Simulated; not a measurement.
The californium ion Cf4+, 94 electrons, occupied as [Rn] 5f8.

All-electron calculation, scalar-relativistic Kohn-Sham, PBE, spin-unpolarised, spherical densities, finite nucleus; Fermi nuclear charge, rms radius 5.84 fm (estimated from 0.836 A^(1/3) + 0.57 fm). Program: a radial shooting solver on a logarithmic mesh with Libxc functionals.

Energy parts (eV):
total: -895521.81
kinetic: 1082511.19
electron-nucleus: -2289603.36
Hartree: 325943.06
exchange-correlation: -14372.72

Orbitals (lengths in bohr, moments of r in powers of bohr; r(max) is where P^2 peaks):
| orbital | occ. | eigenvalue (eV) | <r^4> | <r> | r(max) |
|---|---|---|---|---|---|
| 1s | 2 | -135533.4 | 1.389e-07 | 0.01240 | 0.007212 |
| 2s | 2 | -26015.32 | 0.00001841 | 0.05199 | 0.04370 |
| 2p | 6 | -21115.59 | 0.00001794 | 0.04935 | 0.03806 |
| 3s | 2 | -6735.326 | 0.0006471 | 0.1343 | 0.1242 |
| 3p | 6 | -5394.691 | 0.0008122 | 0.1400 | 0.1286 |
| 3d | 10 | -4340.715 | 0.0006330 | 0.1278 | 0.1055 |
| 4s | 2 | -1812.569 | 0.01265 | 0.2889 | 0.2757 |
| 4p | 6 | -1375.630 | 0.01816 | 0.3140 | 0.2978 |
| 4d | 10 | -974.3230 | 0.02239 | 0.3246 | 0.3003 |
| 4f | 14 | -563.3905 | 0.02333 | 0.3156 | 0.2577 |
| 5s | 2 | -449.2146 | 0.2096 | 0.5890 | 0.5635 |
| 5p | 6 | -309.8824 | 0.3513 | 0.6659 | 0.6292 |
| 5d | 10 | -173.6373 | 0.6736 | 0.7692 | 0.7025 |
| 5f | 8 | -48.9499 | 3.607 | 1.079 | 0.8562 |
| 6s | 2 | -99.9176 | 4.578 | 1.270 | 1.174 |
| 6p | 6 | -65.4830 | 10.46 | 1.551 | 1.403 |
| 6d | 0 | -34.8252 | 40.69 | 2.149 | 1.870 |
| 7s | 0 | -33.3234 | 101.0 | 2.785 | 2.620 |

The highest occupied level is 5f at -48.950 eV. Summed over all electrons, <r^2> = 45.39 bohr^2, which gives a Langevin (diamagnetic) susceptibility term of -36 x 10^-6 cm^3/mol. The density falls to 0.001 e/bohr^3 at r = 3.22 bohr.

Cost: the calculation behind this needed 0.14 s (wall time) on one thread (processor not recorded).
